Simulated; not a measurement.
Values are calculated unless marked as measured or tabulated.
V III, 21 electrons, occupied as [Ar] 3d3.

Code: a radial shooting solver on a logarithmic mesh with Libxc functionals. Model: Dirac Kohn-Sham, PBE, spin-unpolarised, spherical densities, point nucleus; open shells fill j = l - 1/2 first.

Energy parts (hartree):
total: -948.21180
kinetic: 958.42882
electron-nucleus: -2245.75266
Hartree: 383.90765
exchange-correlation: -44.79561

Orbitals (lengths in bohr, moments of r in powers of bohr; r(max) is where P^2 peaks):
orbital  occ.  eigenvalue (hartree)   r(max)   <1/r>  small-component weight
1s1/2       2             -197.7292  0.04349   22.84                6.80e-03
2s1/2       2             -22.74300   0.2556   4.813                1.20e-03
2p1/2       2             -19.26277   0.2065   4.749                1.18e-03
2p3/2       4             -19.00178   0.2088   4.683                1.17e-03
3s1/2       2              -3.18734   0.8202   1.486                2.51e-04
3p1/2       2              -2.24539   0.8416   1.361                2.18e-04
3p3/2       4              -2.21487   0.8482   1.347                2.15e-04
3d3/2       3              -0.78408   0.8883   1.006                1.29e-04
3d5/2       0              -0.78147   0.8906   1.003                1.28e-04
4s1/2       0              -0.65382    2.472  0.4675                3.87e-05
4p1/2       0              -0.47811    2.897  0.3945                2.94e-05
4p3/2       0              -0.47519    2.915  0.3921                2.91e-05

The highest occupied level is 3d3/2 at -21.336 eV. Summed over all electrons, <r^2> = 16.85 bohr^2, which gives a Langevin (diamagnetic) susceptibility term of -13.3 x 10^-6 cm^3/mol.

Timing: the calculation behind this needed 0.14 s (wall time) on one thread of Arm Neoverse N1. The host was shared with other jobs.
